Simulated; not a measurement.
Results of a calculation; reference values are marked as such.
All-electron atom: U LVI in [Kr] 4d1. Code: a radial shooting solver on a logarithmic mesh with Libxc functionals. Model: Dirac Kohn-Sham, BLYP, spin-unpolarised, spherical densities, finite nucleus; open shells fill j = l - 1/2 first; Fermi nuclear charge, rms radius 5.8571 fm.

Normalised radial functions P(r) = r R(r) (large component), r in bohr:

```
   r/bohr * 3d5/2 (the largest magnitude, 2.79, reaches the edge; | marks zero)
 0.000784 *
0.0009887 *
 0.001257 *
 0.001598 *
 0.002031 *
 0.002562 *
 0.003256 *
  0.00414 *
 0.005263 *
 0.006637 *
 0.008437 *
  0.01073 |*
  0.01363 | *
   0.0172 |  *
  0.02186 |    *
  0.02779 |        *
  0.03533 |              *
  0.04455 |                     *
  0.05664 |                               *
    0.072 |                                          *
  0.09153 |                                                   *
   0.1154 |                                                      *
   0.1467 |                                                 *
   0.1865 |                                     *
   0.2371 |                      *
   0.2991 |         *
   0.3802 |  *
   0.4833 |*
   0.6144 *
   0.7748 *
    0.985 *
```

3d5/2: eigenvalue -6415.2 eV, 0 radial nodes, <r> = 0.137 bohr, 90 % of the charge inside 0.211 bohr.

Run time: the run behind this took 0.09 s on one thread (processor not recorded).
